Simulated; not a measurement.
All-electron atom: Cf2+ in [Rn] 5f8 7p2 (not the ground configuration). Method: scalar-relativistic Kohn-Sham, r2SCAN, spin-polarised, spherical densities, finite nucleus; open shells are filled with parallel spins first (spin-orbit coupling, left out, can overturn this in heavy ions); meta-GGA in the generalised Kohn-Sham scheme; Fermi nuclear charge, rms radius 5.84 fm (estimated from 0.836 A^(1/3) + 0.57 fm); computed with a radial shooting solver on a logarithmic mesh with Libxc functionals.

Normalised radial functions P(r) = r R(r), r in bohr:

r           6s up  6s down    6p up
0.001342   0.1015   0.0988   0.0048
0.001833   0.1183   0.1151   0.0078
0.002524   0.1345   0.1309   0.0128
0.003476   0.1464   0.1425   0.0209
0.004787   0.1489   0.1449   0.0335
0.006593   0.1346   0.1311   0.0527
0.009079   0.0953   0.0928   0.0802
0.0124     0.0270   0.0263   0.1152
0.01708   -0.0703  -0.0684   0.1547
0.02352   -0.1708  -0.1662   0.1837
0.03239   -0.2204  -0.2146   0.1745
0.04461   -0.1509  -0.1469   0.0938
0.06143    0.0565   0.0550  -0.0646
0.08393    0.2722   0.2650  -0.2224
0.1156     0.2540   0.2472  -0.2263
0.1592    -0.1104  -0.1076   0.0294
0.2192    -0.4245  -0.4132   0.3284
0.3019    -0.1281  -0.1242   0.2287
0.4157     0.5045   0.4912  -0.2807
0.5725     0.4616   0.4456  -0.5113
0.7821    -0.3866  -0.3813  -0.0109
1.077     -1.0509  -1.0324   0.7329
1.483     -0.8966  -0.9020   0.9555
2.043     -0.3911  -0.4158   0.6258
2.813     -0.0860  -0.0991   0.2307
3.874     -0.0096  -0.0103   0.0499
5.292     -0.0004  -0.0003   0.0053
7.288     0.0000  0.0000   0.0002
10.04     0.0000  0.0000   0.0000

6s up: eigenvalue -87.516 eV, 5 radial nodes at r = 0.0137, 0.0571, 0.147, 0.322, 0.689 bohr, <r> = 1.27 bohr, 90 % of the charge inside 1.79 bohr. 6s down: eigenvalue -83.338 eV, 5 radial nodes at r = 0.0137, 0.0571, 0.147, 0.322, 0.688 bohr, <r> = 1.29 bohr, 90 % of the charge inside 1.83 bohr. 6p up: eigenvalue -52.111 eV, 4 radial nodes at r = 0.0546, 0.155, 0.353, 0.786 bohr, <r> = 1.55 bohr, 90 % of the charge inside 2.21 bohr.

Cost: the run behind this took 0.31 s on one thread (processor not recorded).
